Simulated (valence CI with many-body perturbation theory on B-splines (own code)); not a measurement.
Values are calculated unless marked as measured or tabulated.
Sensitivity of CI+MBPT for Ds XL

Method: relativistic CI+MBPT: three valence electrons over a frozen Dirac-Fock core [Xe] 4f14, radial functions for each j: 6 s, 6 p, 5 d, 5 f, 1 g, with the one-electron correlation potential Σ1, the two-electron term Σ2, the three-electron term Σ3, Breit, model QED; selected CI, second order for the rest, scaled by the run's own slope (own B-spline code, finite nucleus).

No measured spectrum was set against this ion. As an estimate, large intervals hold to a few tenths of a per cent, small ones and those within an open d or f shell to about a per cent. Only levels of the ground parity were solved; by the run's estimate the other parity begins above the list, which can be wrong where configurations are misplaced.

The reference run has the lowest level (5d3/2^3) J=3/2 and an ionisation energy of 1413.41 eV. Its largest variational space holds 2256 state functions.

Levels are named by their leading jj configuration (3d3/2^4 stands for four electrons in 3d with j = 3/2), which in mixed levels can hold well under half, so a name can repeat and another be missing. Letters in brackets count levels of one name in rising energy.

Changed runs:
A. natural orbitals for correlation on → off
B. size limit of the variational space 10000 → 1500; second order for the rest on → off
C. highest l with Σ1, explicit Σ2 and valence Breit (higher l get mean screening factors) 3 → 1
D. start configuration 5d3 → 5s3 (bad on purpose)

Excitation energies of the reference run in cm⁻¹, and shifts in cm⁻¹:

```
                    Level  Reference       A         B      C
(5d3/2^2 5d5/2) J=5/2 [a]     270383    -147      +1.7  -1848
    (5d3/2^2 5d5/2) J=3/2     283588    -100      +0.7  -2908
    (5d3/2^2 5d5/2) J=1/2     297873     -44      -2.3  -3501
    (5d3/2^2 5d5/2) J=9/2     297977     -47      -2.2   -901
    (5d3/2^2 5d5/2) J=7/2     298349     -47      +2.5  -1757
(5d3/2^2 5d5/2) J=5/2 [b]     357859    +160      +7.3  -5668
(5d3/2 5d5/2^2) J=7/2 [a]     563522    -159      -0.3  -4207
    (5d3/2 5d5/2^2) J=9/2     577669    -128      -2.3  -3783
(5d3/2 5d5/2^2) J=3/2 [a]     587055     -46         0  -6260
    (5d3/2 5d5/2^2) J=1/2     594679     -16      -2.2  -6414
(5d3/2 5d5/2^2) J=5/2 [a]     595461     -63      +4.4  -6408
   (5d3/2 5d5/2^2) J=11/2     601923     -44      -2.1  -3406
   Ionisation energy (eV)    1413.41  -0.043  -0.00037  +0.31
```

Run D: It gave no result: a shell was given more electrons than it holds. The program said: "a valence shell holds more than 4l+2 electrons".

Time and hardware: 4 of the runs behind this took 49 to 83 s of wall time each, on one thread of Arm Neoverse N1. The hosts were shared with other jobs.
